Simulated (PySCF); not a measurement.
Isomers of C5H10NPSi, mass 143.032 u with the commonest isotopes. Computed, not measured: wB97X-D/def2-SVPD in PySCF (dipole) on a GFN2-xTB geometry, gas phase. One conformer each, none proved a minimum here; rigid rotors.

Question: Order these by radius of gyration √(Σ m r²/M), smallest first.
A. `[CH3:1][C@@:2]1([C:3]#[N:4])[CH2:5][C@@H:6]1[SiH2:7][PH2:8]` with C5–C6–Si7–P8 -145°, C6–Si7–P8–H 177° and 83°
B. `[N:1]#[C:2][C@@H:3]1[CH2:4][CH2:5][Si@H:6]([PH2:7])[CH2:8]1` with C5–Si6–P7–H 177° and 84°, C2–C3–C4–C5 -175°, C3–C4–C5–Si6 38°, C4–C5–Si6–P7 100°, C5–Si6–C8–C3 -14°
C. `[CH3:1][C@@:2]1([C:3]#[N:4])[CH2:5][C@H:6]1[SiH2:7][PH2:8]` with C5–C6–Si7–P8 128°, C6–Si7–P8–H 154° and 61°
D. `[N:1]#[C:2][C@@H:3]1[CH2:4][CH2:5][Si@@H:6]([PH2:7])[CH2:8]1` with C5–Si6–P7–H -83° and -176°, C2–C3–C4–C5 -68°, C3–C4–C5–Si6 -39°, C4–C5–Si6–P7 -97°, C5–Si6–C8–C3 12°

Answer: A (2.178 Å), D (2.240 Å), C (2.280 Å), B (2.353 Å).

Question: Order these by rotational constant A, largest first.
A. `[CH3:1][C@@:2]1([C:3]#[N:4])[CH2:5][C@H:6]1[SiH2:7][PH2:8]` with C5–C6–Si7–P8 128°, C6–Si7–P8–H 154° and 61°
B. `[CH:1]#[C:2][Si@@:3]([NH2:4])([PH2:5])[C:6](=[CH2:7])[CH3:8]` with C2–Si3–N4–H 81° and -59°, C2–Si3–P5–H 136° and 43°, C2–Si3–C6–C7 140°
C. `[CH3:1][C@@:2]1([C:3]#[N:4])[CH2:5][C@@H:6]1[SiH2:7][PH2:8]` with C5–C6–Si7–P8 -145°, C6–Si7–P8–H 177° and 83°
D. `[N:1]#[C:2][C@@H:3]1[CH2:4][CH2:5][Si@@H:6]([PH2:7])[CH2:8]1` with C5–Si6–P7–H -83° and -176°, C2–C3–C4–C5 -68°, C3–C4–C5–Si6 -39°, C4–C5–Si6–P7 -97°, C5–Si6–C8–C3 12°
E. `[N:1]#[C:2][C@@H:3]1[CH2:4][CH2:5][Si@H:6]([PH2:7])[CH2:8]1` with C5–Si6–P7–H 177° and 84°, C2–C3–C4–C5 -175°, C3–C4–C5–Si6 38°, C4–C5–Si6–P7 100°, C5–Si6–C8–C3 -14°

Answer: D (3229 MHz), E (2907 MHz), A (2254 MHz), C (1960 MHz), B (1354 MHz).

Question: Order these by dipole moment, largest first.
A. `[N:1]#[C:2][C@@H:3]1[CH2:4][CH2:5][Si@H:6]([PH2:7])[CH2:8]1` with C5–Si6–P7–H 177° and 84°, C2–C3–C4–C5 -175°, C3–C4–C5–Si6 38°, C4–C5–Si6–P7 100°, C5–Si6–C8–C3 -14°
B. `[CH:1]#[C:2][Si@@:3]([NH2:4])([PH2:5])[C:6](=[CH2:7])[CH3:8]` with C2–Si3–N4–H 81° and -59°, C2–Si3–P5–H 136° and 43°, C2–Si3–C6–C7 140°
C. `[CH3:1][C@@:2]1([C:3]#[N:4])[CH2:5][C@@H:6]1[SiH2:7][PH2:8]` with C5–C6–Si7–P8 -145°, C6–Si7–P8–H 177° and 83°
D. `[N:1]#[C:2][C@@H:3]1[CH2:4][CH2:5][Si@@H:6]([PH2:7])[CH2:8]1` with C5–Si6–P7–H -83° and -176°, C2–C3–C4–C5 -68°, C3–C4–C5–Si6 -39°, C4–C5–Si6–P7 -97°, C5–Si6–C8–C3 12°
E. `[CH3:1][C@@:2]1([C:3]#[N:4])[CH2:5][C@H:6]1[SiH2:7][PH2:8]` with C5–C6–Si7–P8 128°, C6–Si7–P8–H 154° and 61°

Answer: A (4.63 D), E (4.10 D), C (3.73 D), D (3.35 D), B (1.21 D).

| SMILES | point group | Ia (u·Å²) | Ib (u·Å²) | Ic (u·Å²) | κ | μa (D) | μb (D) | μc (D) |
| --- | --- | --- | --- | --- | --- | --- | --- | --- |
| C[C@@]1(C#N)C[C@@H]1[SiH2]P | C1 | 257.84 | 517.00 | 582.38 | -0.80 | 1.18 | 3.24 | 1.42 |
| C#C[Si@@](N)(P)C(=C)C | C1 | 373.18 | 433.95 | 533.55 | 0.07 | 0.56 | 0.97 | 0.46 |
| N#C[C@@H]1CC[Si@H](P)C1 | C1 | 173.84 | 674.28 | 735.36 | -0.94 | 3.69 | 2.24 | 1.67 |
| C[C@@]1(C#N)C[C@H]1[SiH2]P | C1 | 224.20 | 589.95 | 673.53 | -0.86 | 2.92 | 2.61 | 1.22 |
| N#C[C@@H]1CC[Si@@H](P)C1 | C1 | 156.50 | 628.10 | 651.37 | -0.98 | 2.68 | 0.86 | 1.81 |

Timing: 5 timed runs behind this (TDDFT wB97X-D/def2-SVPD; inputs of 18 atoms) needed 2.1 to 4.9 min of wall time each (median 3.2 min), on one thread of Arm Neoverse N1 or Intel Xeon at 2.5 GHz. The hosts were shared, so the times are rough.
